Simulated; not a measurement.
The numbers below are computed, except where a source is named.
The radium ion Ra+ inside a hard spherical wall (all orbitals vanish at R), configuration held at [Rn] 7s1 and not refilled when levels cross. Level of theory: scalar-relativistic Kohn-Sham, LDA (Slater exchange, VWN5 correlation), spin-polarised, spherical densities, finite nucleus; open shells are filled with parallel spins first (spin-orbit coupling, left out, can overturn this in heavy ions); Fermi nuclear charge, rms radius 5.7211 fm (a radial shooting solver on a logarithmic mesh with Libxc functionals). Eigenvalues in eV for spin up, with the zero of energy where the potential of the charges vanishes at infinity; a dash marks a level that is unbound or too diffuse for the functional's potential to be trusted. A positive occupied level is held by the wall or, in an anion where self-interaction has pushed it up, behind a barrier. The pressure on the wall is -dE/dV.

| R (bohr) | E (hartree) | kinetic (hartree) | e(5d) | e(6s) | e(6p) | e(7s) | e(6d, empty) | e(7p, empty) | pressure (GPa) |
|---|---|---|---|---|---|---|---|---|---|
| free | -24950.0481 | 28804.238 | -75.054 | -40.893 | -22.422 | -8.187 | -6.515 | -4.960 | 0 |
| 7 | -24950.0255 | 28804.398 | -74.507 | -40.380 | -21.951 | -7.302 | -5.878 | -2.727 | 1.16 |
| 6 | -24949.9817 | 28804.638 | -73.921 | -39.854 | -21.474 | -5.897 | -5.034 | -0.026 | 4.73 |
| 5 | -24949.8392 | 28805.372 | -72.536 | -38.681 | -20.372 | -2.042 | -2.904 | 6.388 | 23.7 |
| 4 | -24949.2668 | 28808.165 | -68.538 | -35.449 | -16.947 | 9.858 | 3.359 | 23.503 | 164 |
| 3 | -24946.2525 | 28821.059 | -56.341 | -24.533 | -3.253 | 52.866 | 25.785 | 77.644 | 1710 |
| 1.5 | -24851.0836 | 29139.273 | 72.484 | 206.75 | 280.10 | 664.45 | 374.28 | 752.27 | 292000 |

Cost: 7 timed runs behind this needed 0.28 to 0.39 s of wall time each (median 0.3 s), on one thread (processor not recorded).
